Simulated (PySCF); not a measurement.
These 3 structures share the formula C4H6O2S. Method: PBE0-D3(BJ)/def2-SVP geometry optimisation, gas phase (PySCF). Energies are electronic, without zero-point or thermal terms, for one conformer each. No frequencies were run at this level. Point groups hold within 0.08 Å.

Question: Order them by energy at this level, lowest first, and give relative energies in kJ/mol.
A. `[O:1]=[S:2]1(=[O:3])[CH:4]=[CH:5][CH2:6][CH2:7]1` with O1–S2–C4–C5 -99°, C4–C5–C6–C7 -15°, C5–C6–C7–S2 22°, O1–S2–C7–C6 91°
B. `[CH2:1]=[CH:2][S:3](=[O:4])(=[O:5])[CH:6]=[CH2:7]` with C1–C2–S3–O4 135°, C2–S3–C6–C7 -112°
C. `[CH2:1]=[C:2]=[CH:3][CH2:4][SH:5](=[O:6])=[O:7]` with C2–C3–C4–S5 -113°, C3–C4–S5–O6 -50°

Answer: A (0.0), B (114.6), C (159.6).

As drawn, the highest has cumulated double bonds and an S–H bond, which the lowest lacks.

| SMILES | E (Eh) | E rel (kJ/mol) | dipole (D) | point group | A, B, C (MHz) |
| --- | --- | --- | --- | --- | --- |
| O=S1(=O)C=CCC1 | -703.76051 | 0.0 | 5.29 | C1 | 4023, 2099, 1964 |
| C=CS(=O)(=O)C=C | -703.71685 | 114.6 | 4.39 | C2 | 3729, 1789, 1675 |
| C=C=CC[SH](=O)=O | -703.69973 | 159.6 | 4.51 | C1 | 5942, 1058, 988.5 |

Cost: 3 timed runs behind this (PBE0-D3(BJ)/def2-SVP geometry optimisation; inputs of 13 atoms) took 38 to 70 s of wall time each, on one thread of Arm Neoverse V1 or Intel Xeon Platinum 8488C (where recorded). Some hosts were shared with other jobs, which can slow a run.
